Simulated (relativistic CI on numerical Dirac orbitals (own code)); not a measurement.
**One change at a time: U32+**

Base calculation: Dirac-Coulomb-Breit CI, KLI orbitals optimised for each configuration, QED by a radiative potential, unscaled Slater integrals.

Configuration list (outside the closed core [Kr]): 4d¹⁰4f¹⁴, 4d¹⁰4f¹³5s, 4d¹⁰4f¹²5s², 4d¹⁰4f¹³5p, 4d¹⁰4f¹²5s5p, 4d¹⁰4f¹²5p², 4d¹⁰4f¹³5d, 4d¹⁰4f¹²5s5d, 4d⁹4f¹³5s², 4d⁹4f¹⁴5s, 4d¹⁰4f¹²5p5d, 4d¹⁰4f¹³5f, 4d⁹4f¹³5s5p, 4d¹⁰4f¹³6s, 4d¹⁰4f¹²5d², 4d⁹4f¹⁴5p. Levels of other configurations are missing.

The lowest level and the first level of each name with at least 55 % of one term (blank where a level has no safe partner in the second run):

```tsv
Level	Base (eV)	Shift (eV)
4d¹⁰4f¹⁴ ¹S0	0.000	0.000
4d¹⁰4f¹³5s ³F°4	156.262	+0.052
4d¹⁰4f¹³5s ³F°2	167.644	+0.084
4d¹⁰4f¹³5p ³D3	225.127	+0.087
4d¹⁰4f¹³5p ³G3	236.744	-0.135
4d¹⁰4f¹³5p ³G5	299.848	-0.131
4d¹⁰4f¹³5p ³F4	303.036	-0.134
4d¹⁰4f¹³5p ³D1	309.558	+0.252
4d¹⁰4f¹²5s² ³H6	320.789	+1.533
4d¹⁰4f¹²5s² ³F4	322.513	+1.550
4d¹⁰4f¹²5s² ³H5	331.629	+1.524
4d¹⁰4f¹²5s² ³F3	334.053	+1.563
4d¹⁰4f¹²5s² ³P0	336.912	+1.719
4d¹⁰4f¹²5s² ³P2	339.079	+1.644
4d¹⁰4f¹²5s² ¹I6	340.601	+1.626
4d¹⁰4f¹²5s² ³P1	342.621	+1.705
4d¹⁰4f¹²5s² ³H4	344.034	+1.519
4d¹⁰4f¹²5s² ¹S0	362.233	+1.719
4d¹⁰4f¹²5s5p ⁵D°1	402.727	+0.264
```

At this charge energies of transitions that change n are usually good to better than 1 %, and those within a shell (Δn = 0) to a few per cent.

Question: One thing was changed in a second run, which moved the levels as shown. Which?
A. QED terms removed
B. Breit term removed
C. configuration mixing switched off
D. one mean potential for all configurations

Answer: C. Configuration mixing switched off. Without mixing, levels that were pushed by configurations of the same parity and J return to their single-configuration places.

LS names give the leading component of a level, which can be under half, so a name can repeat, a term be missing and a line seem to break the LS rules.

Two timed runs behind this took 1.4 s of wall time each, on one thread (processor not recorded).
